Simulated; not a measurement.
Reaction (ligand exchange at a B–N bond): `NBNC=O` + `N=CO` → `NB/N=C/O` + `NC=O`

Computed with an electronic-structure code on PBE0-D4/def2-TZVP structures; ΔE is electronic, products minus reactants. CBS: MP2 limit from def2 TZ/QZ plus the TZ coupled-cluster correction, frozen cores. This one scheme is used for every species. One conformer a species, not always the lowest.

`NBNC=O`:

Z-matrix (Å, degrees):
```
N
B 1 1.397
H 1 1.006 2 125.1
H 1 1.004 2 121.5 3 -180.0
N 2 1.443 1 120.1 3 -0.0
H 2 1.188 1 120.4 3 180.0
C 5 1.373 2 126.2 1 180.0
H 5 1.009 2 120.3 1 -0.1
O 7 1.201 5 125.9 2 -0.1
H 7 1.108 5 112.2 2 179.9
```

`N=CO`:

Cartesian coordinates in Å:
```
N 0.791 0.631 -0.229
C -0.059 -0.158 0.260
O -1.132 -0.561 -0.426
H 1.535 0.827 0.432
H -0.052 -0.606 1.256
H -1.083 -0.133 -1.293
```

`NB/N=C/O`:

Z-matrix (Å, degrees):
```
N
B 1 1.392
H 1 1.004 2 123.5
H 1 1.006 2 121.7 3 -180.0
N 2 1.450 1 118.9 3 -180.0
H 2 1.205 1 119.0 3 0.0
C 5 1.260 2 118.1 1 179.9
O 7 1.332 5 123.1 2 180.0
H 7 1.095 5 126.4 2 0.0
H 8 0.969 7 106.2 5 -0.0
```

`NC=O`:

```xyz
6

N    -0.480   -0.497    0.024
C     0.461    0.470   -0.022
O     1.640    0.297    0.163
H    -0.205   -1.444    0.228
H    -1.448   -0.290   -0.139
H     0.032    1.464   -0.254
```

```tsv
species	CCSD(T)/CBS(def2) energy (Eh)
`NBNC=O`	-250.51654
`N=CO`	-169.71775
`NB/N=C/O`	-250.49513
`NC=O`	-169.73435
```

Problem. Work out ΔE.

Solution. ΔE = (-250.49513) + (-169.73435) − (-250.51654) − (-169.71775) = 0.00481 Eh = +0.13 eV.

Largest T1 diagnostic among the species: 0.016.

Leaving LDA and LC-ωPBE aside and taking each functional with its dispersion term where it has one, the values, not all of them listed here, spread over 0.05 eV, from PBE-D4 to ωB97X-V.

Wall-clock times of runs on species here (6 to 10 atoms): PBE0-D4/def2-TZVP relaxation (4 runs), 1.9 to 46 s each; PBE0-D4/def2-TZVP vibrational analysis (4 runs), 7 s to 4.6 min each. They ran on 2 to 4 threads of various AMD EPYC and Arm Neoverse processors. The hosts were shared with other jobs. The program was a development build.
